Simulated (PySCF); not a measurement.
# A survey of ³¹P NMR shifts

Relativity neglected, one computed conformer, one averaged value for each set of equivalent atoms, no solvent model. Geometry from GFN2-xTB; NMR shieldings at PBE0/pcSseg-1/GIAO; PySCF 2.14.0 with density-fitted response routines.

Shieldings were converted by a linear fit to measured shifts: ³¹P (scatter 18.1 ppm rms vs H3PO4, solution or neat liquid). A few per cent of atoms miss by over 2 rms, more outside the fitted compound classes.

Q: Give the ³¹P shifts of `[SiH3]p1[pH]p1-c1ccccc1`, `Fc1cpco1`, `COC(=O)c1pc(C)cs1`.

A: 
```json
{"compound": "[SiH3:1][p:2]1[pH:3][p:4]1-[c:5]1[cH:6][cH:7][cH:8][cH:9][cH:10]1", "environment": "P4: ring phosphorus", "δ (ppm)": "-159.6"}
{"compound": "[SiH3:1][p:2]1[pH:3][p:4]1-[c:5]1[cH:6][cH:7][cH:8][cH:9][cH:10]1", "environment": "P3: ring phosphorus", "δ (ppm)": "-194.1"}
{"compound": "[SiH3:1][p:2]1[pH:3][p:4]1-[c:5]1[cH:6][cH:7][cH:8][cH:9][cH:10]1", "environment": "P2: ring phosphorus", "δ (ppm)": "-256.3"}
{"compound": "Fc1cpco1", "environment": "phosphorus bonded to 2 C, in a 5-membered ring", "δ (ppm)": "130.3"}
{"compound": "COC(=O)c1pc(C)cs1", "environment": "phosphorus bonded to 2 C, in a 5-membered ring", "δ (ppm)": "248.1"}
```

Q: Match the shifts 246.5, 211.9, 137.9, 85.9 ppm to `CC(C)(C)c1pc(F)cs1`, `COC(=O)c1pcc(C)s1`, `Fc1cocp1`, `COC(=O)c1scpc1C`.

A: 246.5: COC(=O)c1pcc(C)s1 (phosphorus bonded to 2 C, in a 5-membered ring); 211.9: COC(=O)c1scpc1C (phosphorus bonded to 2 C, in a 5-membered ring); 137.9: CC(C)(C)c1pc(F)cs1 (phosphorus bonded to 2 C, in a 5-membered ring); 85.9: Fc1cocp1 (phosphorus bonded to 2 C, in a 5-membered ring).

Cost: 7 timed runs behind this (PBE0/pcSseg-1 NMR shielding; inputs of 8 to 20 atoms) needed 25 s to 1.7 min of wall time each (median 49 s), on one thread of various Arm Neoverse and Intel Xeon processors (where recorded). Some hosts were shared with other jobs, which can slow a run.
